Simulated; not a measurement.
Results of a calculation; reference values are marked as such.
The actinium ion Ac2+, configuration [Rn] 7s1 (the NIST ground configuration).

Code: a radial shooting solver on a logarithmic mesh with Libxc functionals. Model: non-relativistic Kohn-Sham, BLYP, spin-polarised, spherical densities, point nucleus; open shells are filled with parallel spins first (spin-orbit coupling, left out, can overturn this in heavy ions); relativity is left out, which matters for an element this heavy.

Energy parts (hartree):
total: -23726.4134
kinetic: 23722.2620
electron-nucleus: -56253.0484
Hartree: 9217.2817
exchange-correlation: -412.9086

Orbitals (lengths in bohr, moments of r in powers of bohr; <r^-3> diverges for s and p1/2; r(max) is where P^2 peaks):
| orbital | occ. | eigenvalue (hartree) | <1/r> | <r^-3> | <r^2> | r(max) |
|---|---|---|---|---|---|---|
| 1s up | 1 | -3446.024 | 88.44 | - | 0.0003858 | 0.01128 |
| 1s down | 1 | -3446.024 | 88.44 | - | 0.0003858 | 0.01128 |
| 2s up | 1 | -593.4664 | 20.94 | - | 0.005941 | 0.06111 |
| 2s down | 1 | -593.4662 | 20.94 | - | 0.005941 | 0.06111 |
| 2p up | 3 | -573.4715 | 20.98 | 25360 | 0.004366 | 0.04731 |
| 2p down | 3 | -573.4714 | 20.98 | 25360 | 0.004366 | 0.04731 |
| 3s up | 1 | -147.9003 | 8.215 | - | 0.03601 | 0.1656 |
| 3s down | 1 | -147.9001 | 8.215 | - | 0.03601 | 0.1656 |
| 3p up | 3 | -138.1968 | 8.178 | 5693 | 0.03291 | 0.1552 |
| 3p down | 3 | -138.1967 | 8.178 | 5693 | 0.03291 | 0.1552 |
| 3d up | 5 | -120.0650 | 8.125 | 1031 | 0.02499 | 0.1212 |
| 3d down | 5 | -120.0649 | 8.125 | 1031 | 0.02499 | 0.1212 |
| 4s up | 1 | -36.70715 | 3.689 | - | 0.1643 | 0.3629 |
| 4s down | 1 | -36.70683 | 3.689 | - | 0.1643 | 0.3629 |
| 4p up | 3 | -32.29322 | 3.611 | 1439 | 0.1657 | 0.3600 |
| 4p down | 3 | -32.29289 | 3.611 | 1439 | 0.1657 | 0.3600 |
| 4d up | 5 | -24.08347 | 3.453 | 237.5 | 0.1664 | 0.3482 |
| 4d down | 5 | -24.08313 | 3.453 | 237.5 | 0.1664 | 0.3482 |
| 4f up | 7 | -12.77403 | 3.198 | 59.29 | 0.1622 | 0.2984 |
| 4f down | 7 | -12.77368 | 3.198 | 59.29 | 0.1622 | 0.2984 |
| 5s up | 1 | -8.22492 | 1.680 | - | 0.7184 | 0.7574 |
| 5s down | 1 | -8.22415 | 1.680 | - | 0.7184 | 0.7574 |
| 5p up | 3 | -6.57294 | 1.589 | 325.3 | 0.7932 | 0.7842 |
| 5p down | 3 | -6.57209 | 1.589 | 325.3 | 0.7930 | 0.7842 |
| 5d up | 5 | -3.72608 | 1.380 | 43.39 | 1.027 | 0.8544 |
| 5d down | 5 | -3.72492 | 1.381 | 43.40 | 1.027 | 0.8544 |
| 6s up | 1 | -1.68714 | 0.7222 | - | 3.545 | 1.638 |
| 6s down | 1 | -1.68436 | 0.7226 | - | 3.538 | 1.638 |
| 6p up | 3 | -1.22816 | 0.6403 | 54.05 | 4.476 | 1.799 |
| 6p down | 3 | -1.22463 | 0.6415 | 54.26 | 4.451 | 1.799 |
| 7s up | 1 | -0.49954 | 0.3113 | - | 17.97 | 3.758 |
| 7s down | 0 | -0.48133 | 0.3127 | - | 17.92 | 3.733 |

The highest occupied level is 7s up at -13.593 eV. For comparison, the ionisation energy in NIST's Atomic Spectra Database is 17.44 eV (semi-empirical). In exact Kohn-Sham theory the highest level is minus the ionisation energy, but local and semilocal functionals leave it too shallow, through self-interaction and a potential that decays too fast; potentials with the right tail come closer. Virial ratio -V/T = 2.00018. Spin moment in Bohr magnetons: 1. The density falls to 0.001 e/bohr^3 at r = 4.71 bohr. The electron density at the nucleus is 5.083e+05 e/bohr^3. Summed over all electrons, <r^2> = 74.11 bohr^2, which gives a Langevin (diamagnetic) susceptibility term of -58.7 x 10^-6 cm^3/mol.

Run time: the calculation behind this took 0.33 s (wall time) on one thread (processor not recorded).
